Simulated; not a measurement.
`O[CH2][AlH][Cl]`. Charge 0, multiplicity 1.

```xyz
8

O     0.128    1.608   -0.510
C    -0.636    0.414   -0.430
Al    0.198   -1.056    0.567
Cl    2.207   -0.664    1.076
H     1.040    1.420   -0.276
H    -0.897    0.061   -1.441
H    -1.601    0.656    0.037
H    -0.438   -2.439    0.977
```

What are the harmonic wavenumbers in cm⁻¹ at PBE0-D4/def2-TZVP (finite differences of forces, unscaled)? (Estimate.)

The calculation gave: 44, 100, 229, 337, 383, 493, 556, 656, 692, 1070, 1186, 1237, 1364, 1466, 1961, 2968, 3022, 3838.

Is this a minimum?

Yes, all 18 modes are real.

Give the ideal-gas thermochemistry at 298.15 K and 1 bar (rigid rotor, harmonic oscillator; point group C1, symmetry number 1).

Zero-point energy 129.2 kJ/mol; H(298) − E = 148.4 kJ/mol; entropy 338.2 J/(mol·K), of which translation 165.6, rotation 111.0, vibration 61.7; G(298) − E = 47.6 kJ/mol. Modes under 100 cm⁻¹ are hindered rotations or soft bends, so the harmonic entropy is rough.

Wall times of runs on this molecule (8 atoms): PBE0-D4/def2-TZVP relaxation, 46 s; PBE0-D4/def2-TZVP vibrational analysis, 94 s. They ran on 2 threads of Intel Xeon at 2.6 GHz. The hosts were shared, so the times are rough. The program was a development build.
